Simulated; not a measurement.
Results of a calculation; reference values are marked as such.
Excited configurations of U I: one electron is placed in a higher orbital outside [Rn] 5f3 7s2. The ground configuration is [Rn] 5f3 6d1 7s2. Code: a radial shooting solver on a logarithmic mesh with Libxc functionals. Model: Dirac Kohn-Sham, LDA (Slater exchange, Perdew-Wang correlation), spin-unpolarised, spherical densities, finite nucleus; open shells fill j = l - 1/2 first; Fermi nuclear charge, rms radius 5.8571 fm. Excitation = E - E(ground); binding = E(ion) - E, where the ion is the core of charge +1; n* = 1/sqrt(2 binding) in atomic units, and the quantum defect is n - n*.

outer orbital  excitation (eV)  binding (eV)     n*  eigenvalue (eV)
6f5/2                    4.910         0.942  3.801           -0.424
7p1/2                    1.376         4.477  1.743           -2.385
7d3/2                    4.290         1.562  2.951           -0.734
7f5/2                    5.182         0.671  4.504           -0.373

The Delta-SCF ionisation energy is 5.852 eV (NIST Atomic Spectra Database: 6.194 eV, measured). Self-interaction in the functional shifts the binding energies and quantum defects, so they are the method's values and not measured ones. Spin polarisation and multiplet splitting are left out, so open shells lie too high by an amount that depends on their filling.

Beside tabulated values, note that spin-unpolarised runs miss the spin-polarisation part of the exchange energy of open shells.

Run times: 6 timed runs behind this took 0.19 to 0.25 s of wall time each (median 0.21 s), on one thread (processor not recorded).
